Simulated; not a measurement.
Question: These are the eigenvalues of the occupied orbitals of an atom or ion with whole-number occupations (hartree). All-electron calculation, Dirac Kohn-Sham, PBEsol, spin-unpolarised, spherical densities, point nucleus. Program: a radial shooting solver on a logarithmic mesh with Libxc functionals.

orbital  eigenvalue
1s1/2     -3618.206
2s1/2     -659.2101
2p1/2     -634.1744
2p3/2     -533.1027
3s1/2     -162.5533
3p1/2     -151.2271
3p3/2     -128.3682
3d3/2     -110.0355
3d5/2     -105.2505
4s1/2     -39.66024
4p1/2     -34.67606
4p3/2     -28.92622
4d3/2     -20.87665
4d5/2     -19.80580
4f5/2      -9.29468
4f7/2      -9.03583
5s1/2      -8.59323
5p1/2      -6.78659
5p3/2      -5.57946
5d3/2      -2.99110
5d5/2      -2.82645
6s1/2      -1.91894
6p1/2      -1.44753
6d3/2      -0.71519

Which element is it, and in what charge state? The configuration may be excited. Open shells, if any, fill j = l - 1/2 first.

Answer: Z = 86, radon, charge +3: Rn3+ in [Hg] 6p2 6d1. The list shows which subshells hold electrons but not how many an open one holds; the 1s level, -3618.2 hartree, gives Z - s = 85.1 by -(Z - s)^2/2, which with screening and relativity narrows Z to a few neighbours, and the depths of the outer levels then fix element, charge and occupations together.

The run behind this took 0.25 s of wall time on one thread (processor not recorded).
